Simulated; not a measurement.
The numbers below are computed, except where a source is named.
Isoelectronic series with 10 electrons, each ion in its NIST ground configuration. Level of theory: scalar-relativistic Kohn-Sham, r2SCAN, spin-polarised, spherical densities, finite nucleus; meta-GGA in the generalised Kohn-Sham scheme; Fermi nuclear charge, rms radius of each element as measured or else 0.836 A^(1/3) + 0.57 fm (a radial shooting solver on a logarithmic mesh with Libxc functionals). Total energies (hartree) and orbital eigenvalues (hartree):

ion	configuration	E (hartree)	2p	2s
Ne	[Ne]	-129.08272	-0.51331	-1.41072
P5+	[Ne]	-335.61784	-7.42752	-9.31421
Ca10+	[Ne]	-643.69433	-20.72012	-23.67192
Mn15+	[Ne]	-1054.34021	-40.34674	-44.48540
Zn20+	[Ne]	-1569.08113	-66.34185	-71.86702
Br25+	[Ne]	-2189.88296	-98.76398	-105.9784
Zr30+	[Ne]	-2919.17790	-137.6892	-147.0271
Rh35+	[Ne]	-3759.90144	-183.2097	-195.2701
Sn40+	[Ne]	-4715.56550	-235.4333	-251.0208
Cs45+	[Ne]	-5790.3254	-294.4841	-314.6571
Nd50+	[Ne]	-6989.0940	-360.5024	-386.6342
Tb55+	[Ne]	-8317.6445	-433.6456	-467.4982
Yb60+	[Ne]	-9782.7580	-514.0891	-557.9043
Re65+	[Ne]	-11392.6748	-602.0262	-658.6579
Hg70+	[Ne]	-13156.9628	-697.6707	-770.7245
At75+	[Ne]	-15087.2873	-801.2568	-895.3003
Th80+	[Ne]	-17197.1174	-913.0421	-1033.822
Am85+	[Ne]	-19504.2839	-1033.306	-1188.186
Fm90+	[Ne]	-22030.9141	-1162.353	-1360.808
Db95+	[Ne]	-24802.3578	-1300.520	-1554.611

Timing: 20 timed runs behind this took 0.07 to 0.09 s of wall time each (median 0.08 s), on one thread (processor not recorded).
